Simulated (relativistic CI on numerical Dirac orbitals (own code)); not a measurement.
Computed by Dirac-Coulomb-Breit CI, KLI orbitals optimised for each configuration, model QED (radiative potential, 1s self-energy scaled to tabulated hydrogen-like ionisation energies), unscaled Slater integrals (own radial code, finite nucleus).

The strongest absorption lines from the ground level of an ion, among the configurations computed and to levels below about 706 eV (vacuum wavelength in nm, gf): 1.7563 (0.53), 1.7693 (0.32), 3.6867 (6.2), 3.6925 (12), 3.7081 (8.5), 4.5303 (0.38), 4.5513 (0.46), 4.6006 (0.21).

Question: Which ion is it?
A. At⁴⁰⁺
B. Pb³⁷⁺
C. At⁴²⁺
D. At³⁸⁺

Answer: A. At⁴⁰⁺ has 45 electrons and the ground level 4s2.4p6.4d9 2D_5/2; the strongest line goes to 4s2.4p6.4d8.4f 2F°_7/2. The pattern of lines fixes the number of electrons, and along that sequence the line energies rise steadily with the charge (about as its square where n changes within one kind of shell, about linearly where n is kept but much faster in heavy ions where fine structure, which grows about as Z⁴, sets the gap, and irregularly where shells cross), which fixes Z. Configurations outside the model, such as inner-shell arrays, can give stronger lines. At this charge energies of transitions that change n are usually good to better than 1 %, and those within a shell (Δn = 0) to a few per cent.

LS names give the leading component of a level, which can be under half, so a name can repeat, a term be missing and a line seem to break the LS rules.

Run time: the run behind this took 0.8 s (wall time) on one thread of Arm Neoverse V1. The host was shared, so the time is rough.
